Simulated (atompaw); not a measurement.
**cerium: PAW (atompaw) pseudisation with PBE, non-relativistic reference atom.**

cerium (Ce), PAW, made with atompaw 4.2.0.5 (PBE, non-relativistic). Core [Kr] 4d10, reference 4f1 5s2 5p6 5d1 6s0.5 6p0 (charge +1.5). Waves: 5s (bound): rc 2.20 bohr; 6s (bound): rc 2.35 bohr; 5p (bound): rc 2.65 bohr; 6p (bound, empty): rc 3.00 bohr; 5d (bound): rc 3.00 bohr; 5d channel at 0.35 Ry: rc 3.00 bohr; 4f (bound): rc 1.45 bohr; 4f channel at -0.5 Ry: rc 1.45 bohr. Local part: troulliermartins scheme with l = 4 at 0 Ry, radius 2.35 bohr. Core correction: smooth core density matched at 2.35 bohr. Augmentation charge: sinc compensation charge, radius 2.30 bohr; PAW radius 3.00 bohr; waves and projectors: custom rrkj vanderbiltortho.

All-electron outer shells of the reference configuration (PBE, non-relativistic, ld1.x):

```json
{"shell": "4p", "level (eV)": "-214.41", "outermost node (bohr)": "0.34", "outermost maximum (bohr)": "0.63"}
{"shell": "4d", "level (eV)": "-123.14", "outermost node (bohr)": "0.31", "outermost maximum (bohr)": "0.66"}
{"shell": "5s", "level (eV)": "-46.14", "outermost node (bohr)": "0.79", "outermost maximum (bohr)": "1.44"}
{"shell": "5p", "level (eV)": "-31.99", "outermost node (bohr)": "0.82", "outermost maximum (bohr)": "1.57"}
{"shell": "4f", "level (eV)": "-17.91", "outermost node (bohr)": "–", "outermost maximum (bohr)": "0.69"}
{"shell": "5d", "level (eV)": "-12.13", "outermost node (bohr)": "0.91", "outermost maximum (bohr)": "2.07"}
{"shell": "6s", "level (eV)": "-10.53", "outermost node (bohr)": "1.88", "outermost maximum (bohr)": "3.59"}
{"shell": "6p", "level (eV)": "-7.67", "outermost node (bohr)": "2.13", "outermost maximum (bohr)": "4.27"}
```

(1) Does the generator finish with these settings?

Results:

(1) No. atompaw 4.2.0.5 stopped with "atompaw: The overlap operator has at least one negative eigenvalue!": the overlap operator built from these waves and projectors is not positive definite.

Run time: the atompaw run behind this lasted 1 s of wall time on one thread (processor not recorded).
